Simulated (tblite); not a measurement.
Parent: `[O:1]=[CH:2][NH:3][C@H:4]1[CH:5]=[CH:6][CH2:7]1` with O1–C2–N3–C4 1°, C2–N3–C4–C5 135°, C5H7NO.

Structures optimised with GFN2-xTB, isolated species. One conformer each, not checked by frequencies here.

```csv
coordinate of the parent,value
O1=C2,1.205 Å
C2–N3,1.346 Å
N3–C4,1.438 Å
C4–C5,1.510 Å
C5=C6,1.329 Å
C6–C7,1.504 Å
C4–C7,1.559 Å
O1–C2–N3,125.4°
C2–N3–C4,122.5°
N3–C4–C5,117.0°
N3–C4–C7,116.8°
C5–C4–C7,85.8°
C4–C5–C6,94.0°
C5–C6–C7,94.8°
C4–C7–C6,85.5°
```

**Question.** How does the shared frame change in `[CH3:1][CH2:2][CH2:3][C@@H:4]1[CH:5]=[CH:6][C@@H:7]1[NH:8][CH:9]=[O:10]` with C1–C2–C3–C4 -178°, C2–C3–C4–C5 176°, C6–C7–N8–C9 140°, C7–N8–C9–O10 0°, C8H13NO? Atoms pair as O1 = O10, C2 = C9, N3 = N8, C4 = C7, C5 = C6, C6 = C5, C7 = C4 (parent first).

**Answer.** 
```tsv
parent	relative	value in the relative	change
O1=C2	O10=C9	1.205 Å	0.000
C2–N3	C9–N8	1.346 Å	0.000
N3–C4	N8–C7	1.437 Å	-0.001
C4–C5	C7–C6	1.508 Å	-0.002
C5=C6	C6=C5	1.329 Å	0.000
C6–C7	C5–C4	1.508 Å	+0.004
C4–C7	C7–C4	1.571 Å	+0.012
O1–C2–N3	O10–C9–N8	125.6°	+0.2
C2–N3–C4	C9–N8–C7	122.7°	+0.2
N3–C4–C5	N8–C7–C6	116.4°	-0.6
N3–C4–C7	N8–C7–C4	118.1°	+1.3
C5–C4–C7	C6–C7–C4	85.6°	-0.2
C4–C5–C6	C7–C6–C5	94.3°	+0.3
C5–C6–C7	C6–C5–C4	94.9°	+0.1
C4–C7–C6	C7–C4–C5	85.1°	-0.4
```

Of the parent's bonds, C4–C7 changes most (+0.012 Å). Bonds of the relative outside the shared frame: C1–C2 1.524, C2–C3 1.528, C3–C4 1.523 Å.

**Question.** How does the shared frame change in `[O:1]=[CH:2][NH:3][C@@H:4]1[CH:5]=[CH:6][C@@H:7]1[CH:8]([F:9])[F:10]` with O1–C2–N3–C4 0°, C2–N3–C4–C5 -148°, C6–C7–C8–F9 -40°, C6H7F2NO? Atoms pair as O1 = O1, C2 = C2, N3 = N3, C4 = C4, C5 = C5, C6 = C6, C7 = C7 (parent first).

**Answer.** 
```json
{"parent": "O1=C2", "relative": "O1=C2", "value in the relative": "1.204 Å", "change": "-0.001"}
{"parent": "C2–N3", "relative": "C2–N3", "value in the relative": "1.349 Å", "change": "+0.003"}
{"parent": "N3–C4", "relative": "N3–C4", "value in the relative": "1.435 Å", "change": "-0.003"}
{"parent": "C4–C5", "relative": "C4–C5", "value in the relative": "1.509 Å", "change": "-0.001"}
{"parent": "C5=C6", "relative": "C5=C6", "value in the relative": "1.329 Å", "change": "0.000"}
{"parent": "C6–C7", "relative": "C6–C7", "value in the relative": "1.510 Å", "change": "+0.006"}
{"parent": "C4–C7", "relative": "C4–C7", "value in the relative": "1.572 Å", "change": "+0.013"}
{"parent": "O1–C2–N3", "relative": "O1–C2–N3", "value in the relative": "125.0°", "change": "-0.4"}
{"parent": "C2–N3–C4", "relative": "C2–N3–C4", "value in the relative": "122.0°", "change": "-0.5"}
{"parent": "N3–C4–C5", "relative": "N3–C4–C5", "value in the relative": "116.8°", "change": "-0.2"}
{"parent": "N3–C4–C7", "relative": "N3–C4–C7", "value in the relative": "117.5°", "change": "+0.7"}
{"parent": "C5–C4–C7", "relative": "C5–C4–C7", "value in the relative": "85.5°", "change": "-0.3"}
{"parent": "C4–C5–C6", "relative": "C4–C5–C6", "value in the relative": "94.5°", "change": "+0.5"}
{"parent": "C5–C6–C7", "relative": "C5–C6–C7", "value in the relative": "94.7°", "change": "-0.1"}
{"parent": "C4–C7–C6", "relative": "C4–C7–C6", "value in the relative": "85.3°", "change": "-0.2"}
```

Of the parent's bonds, C4–C7 changes most (+0.013 Å). Bonds of the relative outside the shared frame: C7–C8 1.519, C8–F9 1.359, C8–F10 1.353 Å.

**Question.** How does the shared frame change in `[CH:1]#[C:2][C@@H:3]1[CH:4]=[CH:5][C@@H:6]1[NH:7][CH:8]=[O:9]` with C5–C6–N7–C8 135°, C6–N7–C8–O9 -4°, C7H7NO? Atoms pair as O1 = O9, C2 = C8, N3 = N7, C4 = C6, C5 = C5, C6 = C4, C7 = C3 (parent first).

**Answer.** 
```tsv
parent	relative	value in the relative	change
O1=C2	O9=C8	1.205 Å	0.000
C2–N3	C8–N7	1.347 Å	+0.001
N3–C4	N7–C6	1.435 Å	-0.003
C4–C5	C6–C5	1.510 Å	0.000
C5=C6	C5=C4	1.328 Å	-0.001
C6–C7	C4–C3	1.515 Å	+0.011
C4–C7	C6–C3	1.575 Å	+0.016
O1–C2–N3	O9–C8–N7	125.4°	0.0
C2–N3–C4	C8–N7–C6	122.4°	-0.1
N3–C4–C5	N7–C6–C5	117.6°	+0.6
N3–C4–C7	N7–C6–C3	116.8°	0.0
C5–C4–C7	C5–C6–C3	85.6°	-0.2
C4–C5–C6	C6–C5–C4	94.6°	+0.6
C5–C6–C7	C5–C4–C3	94.8°	0.0
C4–C7–C6	C6–C3–C4	85.1°	-0.4
```

Of the parent's bonds, C4–C7 changes most (+0.016 Å). Bonds of the relative outside the shared frame: C1≡C2 1.198, C2–C3 1.441 Å.

**Question.** How does the shared frame change in `[CH3:1]/[N:2]=[CH:3]\[C@@H:4]1[CH:5]=[CH:6][C@@H:7]1[NH:8][CH:9]=[O:10]` with N2–C3–C4–C5 177°, C6–C7–N8–C9 148°, C7–N8–C9–O10 -3°, C7H10N2O? Atoms pair as O1 = O10, C2 = C9, N3 = N8, C4 = C7, C5 = C6, C6 = C5, C7 = C4 (parent first).

**Answer.** 
```csv
parent,relative,value in the relative,change
O1=C2,O10=C9,1.205 Å,0.000
C2–N3,C9–N8,1.348 Å,+0.002
N3–C4,N8–C7,1.436 Å,-0.002
C4–C5,C7–C6,1.507 Å,-0.003
C5=C6,C6=C5,1.330 Å,+0.001
C6–C7,C5–C4,1.504 Å,0.000
C4–C7,C7–C4,1.580 Å,+0.021
O1–C2–N3,O10–C9–N8,125.2°,-0.2
C2–N3–C4,C9–N8–C7,122.1°,-0.4
N3–C4–C5,N8–C7–C6,117.4°,+0.4
N3–C4–C7,N8–C7–C4,117.3°,+0.5
C5–C4–C7,C6–C7–C4,85.4°,-0.4
C4–C5–C6,C7–C6–C5,94.4°,+0.4
C5–C6–C7,C6–C5–C4,95.1°,+0.3
C4–C7–C6,C7–C4–C5,85.0°,-0.5
```

Of the parent's bonds, C4–C7 changes most (+0.021 Å). Bonds of the relative outside the shared frame: C1–N2 1.432, N2=C3 1.254, C3–C4 1.504 Å.

**Question.** How does the shared frame change in `[CH3:1][O:2][CH2:3][C@@H:4]1[CH:5]=[CH:6][C@H:7]1[NH:8][CH:9]=[O:10]` with C1–O2–C3–C4 179°, O2–C3–C4–C5 -80°, C6–C7–N8–C9 -141°, C7–N8–C9–O10 2°, C7H11NO2? Atoms pair as O1 = O10, C2 = C9, N3 = N8, C4 = C7, C5 = C6, C6 = C5, C7 = C4 (parent first).

**Answer.** 
```
  parent   relative  value in the relative  change
   O1=C2     O10=C9                1.205 Å   0.000
   C2–N3      C9–N8                1.347 Å  +0.001
   N3–C4      N8–C7                1.437 Å  -0.001
   C4–C5      C7–C6                1.509 Å  -0.001
   C5=C6      C6=C5                1.329 Å   0.000
   C6–C7      C5–C4                1.509 Å  +0.005
   C4–C7      C7–C4                1.564 Å  +0.005
O1–C2–N3  O10–C9–N8                 125.3°    -0.1
C2–N3–C4   C9–N8–C7                 122.4°    -0.1
N3–C4–C5   N8–C7–C6                 117.5°    +0.5
N3–C4–C7   N8–C7–C4                 116.9°    +0.1
C5–C4–C7   C6–C7–C4                  85.7°    -0.1
C4–C5–C6   C7–C6–C5                  94.2°    +0.2
C5–C6–C7   C6–C5–C4                  94.7°    -0.1
C4–C7–C6   C7–C4–C5                  85.4°    -0.1
```

Of the parent's bonds, C6–C7 and C4–C7 change most and about equally (+0.005 Å). Bonds of the relative outside the shared frame: C1–O2 1.403, O2–C3 1.409, C3–C4 1.522 Å.

The numbers are calculated, not measured.

Cost: 6 timed runs behind this (GFN2-xTB geometry optimisation; inputs of 14 to 23 atoms) took 0.57 to 2.2 s of wall time each (median 1 s), on one thread of various Arm Neoverse and Intel Xeon processors. The hosts were shared with other jobs.
